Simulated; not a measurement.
`C[SiH2]B(F)S` + NH₃ → `NB(F)S` + `C[SiH3]`  (cleavage of the B–Si bond)

Isolated molecules relaxed with PBE0-D4/def2-TZVP; ΔE leaves out vibrations. CCSD(T)/CBS adds triple-zeta CCSD(T) − MP2 to the extrapolated MP2 energy (def2 sets, frozen cores). This one scheme is used for every species. DFT in def2-TZVPP. B3LYP here is the variant with VWN-RPA as its local correlation; programs differ in this. Each species was taken in one conformer, which may not be the lowest.

Question: Is it downhill or uphill in electronic energy at CCSD(T)/CBS, and by how much? (Estimate.)

Answer: The calculation gave: Downhill: ΔE = -29.9 kcal/mol.

Question: What do these levels give: r2SCAN-D4, B3LYP-D4, ωB97X-V, B2PLYP, CCSD/def2-TZVPP, HF/CBS(def2)? (Best estimate.)

Answer: The calculation gave: r2SCAN-D4 -30.6, B3LYP-D4 -31.0, ωB97X-V -31.0, B2PLYP -32.2, CCSD/def2-TZVPP -31.6, HF/CBS(def2) -36.6 kcal/mol.

Largest T1 diagnostic among the species: 0.013.

The D4 term adds +1.5 kcal/mol with B3LYP and +0.9 kcal/mol with PBE0; it sums over pairs of atoms, weighted by their polarisabilities, and B3LYP, whose exchange is more repulsive, gets the larger term. From PBE to PBE0 (25 % exact exchange), in def2-TZVPP and without D4, ΔE moves by −1.9 kcal/mol. In def2-TZVPP, CCSD(T) changes the Hartree–Fock value by +6.1 kcal/mol (the triples alone add +1.0 kcal/mol) and MP2 changes it by +4.9 kcal/mol.

Wall-clock times of runs on species here (4 to 11 atoms): PBE0-D4/def2-TZVPP single point (4 runs), 0.46 to 3.3 s each; PBE0-D4/def2-TZVP vibrational analysis (3 runs), 7.5 s to 2.4 min each. They ran on 2 to 4 threads of various AMD EPYC and Arm Neoverse processors. The hosts were shared with other jobs. The program was a development build.
